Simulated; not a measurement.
Exchange energies: the exact (Fock) value of the Kohn-Sham orbitals and density-functional approximations, in hartree. Species: Hg+ [Xe] 4f14 5d10 6s1; Kr [Kr]; Mg+ [Ne] 3s1; Cm+ [Rn] 5f7 7s2; Nd32+ [Ar] 3d10. All-electron calculation, non-relativistic Kohn-Sham, r2SCAN, spin-polarised, spherical densities, point nucleus; meta-GGA in the generalised Kohn-Sham scheme. Program: a radial shooting solver on a logarithmic mesh with Libxc functionals. Every spin shell is full or empty, so the densities are truly spherical. Functionals are evaluated on that one density, not self-consistently.

| functional | Hg+ | Kr | Mg+ | Cm+ | Nd32+ |
|---|---|---|---|---|---|
| exact | -345.013 | -93.8003 | -15.8413 | -462.254 | -172.559 |
| LDA | -331.91 | -88.609 | -14.478 | -446.00 | -163.09 |
| PBE | -343.85 | -93.406 | -15.765 | -460.68 | -171.31 |
| revPBE | -344.14 | -93.578 | -15.848 | -461.02 | -171.70 |
| RPBE | -344.26 | -93.644 | -15.875 | -461.15 | -171.80 |
| PW91 | -345.18 | -93.813 | -15.830 | -462.40 | -172.02 |
| AM05 | -332.60 | -89.024 | -14.673 | -446.77 | -163.97 |
| B86b | -345.03 | -93.853 | -15.871 | -462.15 | -172.08 |
| G96 | -346.63 | -94.100 | -15.866 | -464.39 | -172.81 |
| EV93 | -343.27 | -93.772 | -16.128 | -459.66 | -172.09 |
| APBE | -345.88 | -94.193 | -15.958 | -463.19 | -172.62 |
| r2SCAN | -344.44 | -93.793 | -15.866 | -461.20 | -172.19 |
| MVS | -345.34 | -93.862 | -15.828 | -462.43 | -172.43 |

Timing: 5 timed runs behind this needed 0.14 to 0.55 s of wall time each (median 0.2 s), on one thread (processor not recorded).
